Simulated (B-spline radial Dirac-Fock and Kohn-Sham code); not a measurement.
## Form factor and incoherent scattering function of U⁶³⁺

System: the U⁶³⁺ ion, configuration [Ar] 3d10 4s1.

The computed values come from a radial atomic solver: Dirac-Fock densities. f₀ is the Fourier transform of the spherical electron density, S the Waller-Hartree incoherent function, and s = sin θ/λ.

```
s (Å⁻¹)      f₀       S
      0  29.000   0.000
   0.05  28.990   0.010
    0.1  28.961   0.039
   0.15  28.913   0.088
    0.2  28.846   0.156
   0.25  28.760   0.243
    0.3  28.655   0.347
   0.35  28.532   0.469
    0.4  28.391   0.607
   0.45  28.233   0.759
    0.5  28.058   0.927
    0.6  27.660   1.299
    0.7  27.201   1.716
    0.8  26.687   2.168
    0.9  26.124   2.647
      1  25.519   3.148
    1.1  24.876   3.664
    1.2  24.203   4.190
    1.4  22.790   5.262
    1.6  21.323   6.344
    1.8  19.845   7.422
      2  18.387   8.485
    2.5  14.994  10.997
      3  12.131  13.205
    3.5   9.877  15.099
      4   8.198  16.734
      5   6.170  19.393
      6   5.153  21.399
```

f₀ starts at the number of electrons, 29, and has fallen to half at s ≈ 2.59 Å⁻¹. The sum of ⟨r²⟩ over the electrons is 0.5256 bohr².
